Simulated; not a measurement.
The same ligand exchange along the group Sc, Y.

Computed with an electronic-structure code on PBE0-D4/def2-TZVP structures; ΔE is electronic, products minus reactants. CBS: MP2 limit from def2 TZ/QZ plus the TZ coupled-cluster correction, frozen cores. This one scheme is used for every species. DFT in def2-TZVPP. Elements past krypton have def2 core potentials. For Sc, Y outer-core shells are correlated without core-valence functions, which leaves a few kJ/mol of doubt a bond. Scalar relativity is left out up to krypton. One conformer a species, not always the lowest.

| reaction | LDA (SPW92) (kJ/mol) | PBE-D4 (kJ/mol) | CCSD(T)/def2-SVP (kJ/mol) | CCSD/CBS(def2) (kJ/mol) | CCSD(T)/CBS(def2) (kJ/mol) |
| --- | --- | --- | --- | --- | --- |
| `[CH3][Sc]([CH3])[NH2]` + HCl → `[CH3][Sc]([CH3])[Cl]` + NH₃ | -112 | -116 | -119 | -124 | -122 |
| `[CH3][Y]([CH3])[NH2]` + HCl → `[CH3][Y]([CH3])[Cl]` + NH₃ | -130 | -132 | -137 | -140 | -138 |

Largest T1 diagnostic: 0.013, for `[CH3][Sc]([CH3])[NH2]`.

Wall times of runs on species here: CCSD(T)/def2-TZVPP single point (6 runs), 0.25 s to 4.2 min each. They ran on 2 to 4 threads of various AMD EPYC and Arm Neoverse processors (where recorded). Some shared hosts; development build.
